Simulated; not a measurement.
C9H24Si9, a nanocrystal cut from wurtzite SiC (hydrogen-capped). Total charge 0; singlet. Geometry PBE-D4/def2-SVP, basis def2-TZVP.

```
run  HOMO (eV)  LUMO (eV)
  A      -6.48      -0.60
  B      -6.24      -0.92
  C      -6.12      -0.71
  D      -6.33      -1.11
  E      -7.36      -0.12
```

Single mean-field runs in def2-TZVP are fitted with def2-universal-jkfit.

Problem. The runs used BLYP, LDA (SPW92), PBE, PBE0, r2SCAN. Estimate which is which.

Solution. A r2SCAN (0 % exact exchange); B PBE (0 % exact exchange); C BLYP (0 % exact exchange); D LDA (SPW92) (0 % exact exchange); E PBE0 (25 % exact exchange). Exact exchange lowers occupied and raises empty levels; among semilocal functionals meta-GGAs tend to open the gap a little, and such runs are hard to tell apart. The gap grows from 5.22 eV (LDA (SPW92)) to 7.23 eV (PBE0).

Run times: 5 timed runs behind this (inputs of 42 atoms) needed 14 to 19 s of wall time each (median 15 s), on one NVIDIA H100 GPU, with 2 threads of AMD EPYC 7R13. The hosts and some GPUs were shared with other jobs. The program was a development build.
